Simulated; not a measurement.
Consider the ligand exchange at the Al–N bond: `[NH2][Al]([OH])[OH]` + CH₃NH₂ → `C[NH][Al]([OH])[OH]` + NH₃.

Program: an electronic-structure code. Geometries: PBE0-D4/def2-TZVP. ΔE: electronic, gas phase. CCSD(T)/CBS adds triple-zeta CCSD(T) − MP2 to the extrapolated MP2 energy (def2 sets, frozen cores). This one scheme is used for every species. DFT in def2-TZVPP. Each species was taken in one conformer, which may not be the lowest.

| level | ΔE (kJ/mol) |
| --- | --- |
| ωB97M-V | 2.4 |
| HF/def2-TZVPP | 7.7 |
| MP2/def2-TZVPP | 0.5 |
| HF/CBS(def2) | 7.9 |

(1) What does CCSD(T)/CBS give? (An estimate is asked.)

Largest T1 diagnostic among the species: 0.011.

Results:

(1) The calculation gave: +1.6 kJ/mol. The listed levels differ from it by 0.8, 6.1, -1.1, 6.3 kJ/mol.

The D4 term adds −3.5 kJ/mol with B3LYP and −2.1 kJ/mol with PBE0; it sums over pairs of atoms, weighted by their polarisabilities, and B3LYP, whose exchange is more repulsive, gets the larger term. In def2-TZVPP, CCSD(T) changes the Hartree–Fock value by −6.8 kJ/mol (the triples alone add −1.2 kJ/mol) and MP2 changes it by −7.2 kJ/mol.

B3LYP here is the variant with VWN-RPA as its local correlation; programs differ in this.

CCSD(T)/CBS has its own doubt, a few kJ/mol and more with outer-core shells, so smaller differences from it don't rank the levels.

Wall-clock times of runs on species here (4 to 11 atoms): PBE0-D4/def2-TZVPP single point (4 runs), 0.46 to 4 s each on 2 to 4 threads; PBE0-D4/def2-TZVP vibrational analysis (3 runs), 7.5 to 99 s each on 2 threads. They ran on AMD EPYC 7R13 or Arm Neoverse V1 (where recorded). Some hosts were shared, and the program was a development build.
